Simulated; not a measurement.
Reactions of C₂H₃BClFS, SMILES `FC1(Cl)CB1S`.

Calculated with an electronic-structure code (gas phase, PBE0-D4/def2-TZVP geometries, no zero-point term in ΔE). CBS: MP2 limit from def2 TZ/QZ plus the TZ coupled-cluster correction, frozen cores. This one scheme is used for every species, atoms too. No spin–orbit coupling; open shells (•) take unrestricted orbitals. Spin–orbit coupling would lower the free atoms: a little for B, C, Cl, F, S. One conformer a species, not always the lowest.

(1) Order these by ΔE at CCSD(T)/CBS, lowest first. (Best estimate.)
A. `FC1(Cl)CB1S` → `F/C=C(\Cl)BS`
B. `FC1(Cl)CB1S` + H₂ → `SB1CC1Cl` + H–F
C. `FC1(Cl)CB1S` → `C=C(F)B(S)Cl`
D. `FC1(Cl)CB1S` → B• + 2 C• + Cl• + F• + 3 H• + S•

Largest T1 diagnostic: 0.014, for B•.

## Answers

(1) C (-215.3 kJ/mol), B (-117.3 kJ/mol), A (-90.8 kJ/mol), D (+3333.9 kJ/mol).

Wall times of runs on species here: PBE0-D4/def2-TZVP relaxation (6 runs), 0.15 to 98 s each. They ran on 2 to 4 threads of various Arm Neoverse processors (where recorded). Some shared hosts; development build.
